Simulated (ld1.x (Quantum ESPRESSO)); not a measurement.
**Plane-wave convergence, TM potential for Mo (Z = 42)**

ld1.x (Quantum ESPRESSO) 7.5 input, shortened:

```
&input
   title='Mo', zed=42., rel=1, dft='PBESOL', iswitch=3,
   config='[Kr] 4d5 4f-2 5s1 5p0'
 /
 &inputp
   pseudotype=2, tm=.true., lloc=0,
   nlcc=.true.
 /
4
4P  2  1   6.00   0.00  1.75  1.75  0.0
4D  3  2   5.00   0.00  2.25  2.25  0.0
4F  4  3  -2.00   0.05  2.00  2.00  0.0
4S  1  0   2.00   0.00  1.30  1.30  0.0
 &test
   configts(1)='4s2 4p6 4d5 5s1 5p0'
 /
```

Occupied shells without a wave of their own: 5s. They enter only through the test configuration that unscreens the potential, and ld1.x also counts them in the model core charge.

The pseudo-atom Hamiltonian at the reference potential is diagonalised in spherical Bessel functions j_l(qr) that vanish at 20 bohr, with q² up to the cutoff. All-electron valence levels (Ry): 4p -2.8264, 5p -0.0743, 4d -0.2770, 4s -4.7261, 5s -0.3027.

Q: How do the lowest levels (Ry) of each channel move with the cutoff, and are there ghosts?

A:

| cutoff (Ry) | p #1 | p #2 | p #3 | d #1 | f #1 | s #1 | s #2 | s #3 | Σ f·Δε (mRy) |
| --- | --- | --- | --- | --- | --- | --- | --- | --- | --- |
| 8 | -2.2119 | -0.0440 | 0.0613 | 0.0055 | 0.1060 | -4.1428 | -0.2635 | 0.0128 | 6314.3 |
| 15 | -2.7718 | -0.0711 | 0.0517 | -0.1396 | 0.1060 | -4.2636 | -0.2685 | 0.0122 | 1982.9 |
| 25 | -2.8247 | -0.0770 | 0.0500 | -0.2590 | 0.1060 | -4.5816 | -0.2942 | 0.0094 | 407.0 |
| 40 | -2.8257 | -0.0778 | 0.0498 | -0.2769 | 0.1060 | -4.6989 | -0.3095 | 0.0077 | 61.6 |
| 60 | -2.8264 | -0.0780 | 0.0497 | -0.2770 | 0.1060 | -4.7072 | -0.3101 | 0.0076 | 39.7 |
| 90 | -2.8264 | -0.0780 | 0.0497 | -0.2770 | 0.1060 | -4.7245 | -0.3115 | 0.0075 | 3.5 |
| 120 | -2.8264 | -0.0781 | 0.0496 | -0.2770 | 0.1060 | -4.7251 | -0.3116 | 0.0075 | 2.1 |
| 180 | -2.8264 | -0.0781 | 0.0496 | -0.2770 | 0.1060 | -4.7261 | -0.3117 | 0.0075 | 0.1 |
| 400 | -2.8264 | -0.0781 | 0.0496 | -0.2770 | 0.1060 | -4.7261 | -0.3117 | 0.0075 | 0.0 |

Result: no extra level below or beside the all-electron valence levels (p, d, f, s tested); 10 mRy is reached at 90 Ry and 1 mRy at 140 Ry.

ld1.x takes every shell without a wave as core, so the model core holds the 5s electrons as well and exchange and correlation see them twice. This cancels in the reference configuration, but the file is broken for other ones, and its errors say nothing about a proper core correction. Its largest configuration-test error is -846 meV.

The calculation behind this needed 1.9 s (wall time) on one thread (processor not recorded).
